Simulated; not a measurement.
Reactions of C$_{8}$H$_{16}$, SMILES `CCC1CCCCC1`.

Gas-phase electronic energies from the program, PBE0-D4/def2-TZVP geometries. CBS: MP2 limit from def2 TZ/QZ plus the TZ coupled-cluster correction, frozen cores. This one scheme is used for every species, atoms too. Open shells (•) are unrestricted, without spin–orbit coupling. Spin–orbit coupling would lower the free atoms: a little for C. Each species was taken in one conformer, which may not be the lowest.

Question: Order these by ΔE at CCSD(T)/CBS, lowest first. (An estimate is asked.)
A. `CCC1CCCCC1` → 8 C• + 16 H•
B. `CCC1CCCCC1` → `C[C@@H]1CCCC[C@@H]1C`
C. `CCC1CCCCC1` → `C[C@@H]1CCC[C@H](C)C1`
D. `CCC1CCCCC1` + H₂O → `OC1CCCCC1` + `CC`
E. `CCC1CCCCC1` → `C=CCCCCCC`
F. `CCC1CCCCC1` → `C=C(C)CC(C)(C)C`

Answer: C (-10.7 kJ/mol), B (-0.2 kJ/mol), D (+38.9 kJ/mol), F (+71.6 kJ/mol), E (+97.4 kJ/mol), A (+9849.0 kJ/mol).

Largest T1 diagnostic: 0.009, for `OC1CCCCC1`.

Wall times of runs on species here: PBE0-D4/def2-TZVP relaxation (8 runs), 0.8 to 28 s each. They ran on 2 to 5 threads of AMD EPYC 7R13 (where recorded), plus one NVIDIA H100 GPU for 6 of the runs. Some shared hosts and GPUs; development build.
